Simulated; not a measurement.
System: SiO₂, charge 0, singlet. SiO2 (SMILES O=[Si]=O).
B3LYP-D3(BJ)/def2-TZVP minimum from the program:
```xyz
3

O      0.0000     0.0000    -1.5101
Si     0.0000     0.0000     0.0000
O      0.0000     0.0000     1.5101
```

Hartree-Fock and CCSD correlation energies in hartree. Open shells are spin-unrestricted; no spin-orbit coupling. Cores are frozen in correlated methods. No relativity. The T1 diagnostic of O2Si (O=[Si]=O, singlet) reaches 0.024 in these basis sets.

| basis | X | E(HF) | E(corr, CCSD) |
|---|---|---|---|
| cc-pV(T+d)Z | 3 | -438.72600 | -0.57543 |
| cc-pV(Q+d)Z | 4 | -438.74122 | -0.61507 |
| cc-pV(5+d)Z | 5 | -438.74527 | withheld |

Task: Fit E(corr) = E∞ + A/X³ to X = 3 and 4, predict X = 5, and compare with the run.

Result: A = (-0.57543 - (-0.61507))/(1/27 - 1/64) = 1.8513; E∞ = -0.61507 - A/64 = -0.64400; at X = 5, E∞ + A/125 = -0.62919. The run gave -0.62988, 0.69 mEh below the prediction. The same form on X = 4 and 5 gives E∞ = -0.64542, 1.42 mEh below the first estimate.
